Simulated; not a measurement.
Reaction (formal exchange of groups at a C–Cl bond): `C[CH](Cl)[ZnH]` + BH₃ → `B[CH](C)[ZnH]` + HCl

Isolated molecules relaxed with PBE0-D4/def2-TZVP; ΔE leaves out vibrations. CCSD(T)/CBS is the MP2 limit (def2-TZVPP, def2-QZVPP) plus CCSD(T) − MP2 in def2-TZVPP, frozen cores. This one scheme is used for every species. DFT in def2-TZVPP. Scalar relativity is left out up to krypton.

(1) Is it downhill or uphill in electronic energy at CCSD(T)/CBS, and by how much? (An estimate is asked.)

(2) What do these levels give: PBE-D4, r2SCAN-D4, PBE0-D4, ωB97X-V, MP2/def2-TZVPP, HF/CBS(def2)? (Best estimate.)

Largest T1 diagnostic among the species: 0.014.

Results:

(1) The program gave: Downhill: ΔE = -116.9 kJ/mol.

(2) The calculation gave: PBE-D4 -126.1, r2SCAN-D4 -123.1, PBE0-D4 -124.6, ωB97X-V -109.1, MP2/def2-TZVPP -122.2, HF/CBS(def2) -89.2 kJ/mol.

In def2-TZVPP, CCSD(T) changes the Hartree–Fock value by −32.3 kJ/mol (the triples alone add −3.6 kJ/mol) and MP2 changes it by −33.3 kJ/mol.

Wall times of runs on species here: PBE0-D4/def2-TZVP relaxation (4 runs), 0.65 to 29 s each. They ran on 2 to 4 threads of Arm Neoverse V1 or Arm Neoverse V2 (where recorded). Some shared hosts; development build.
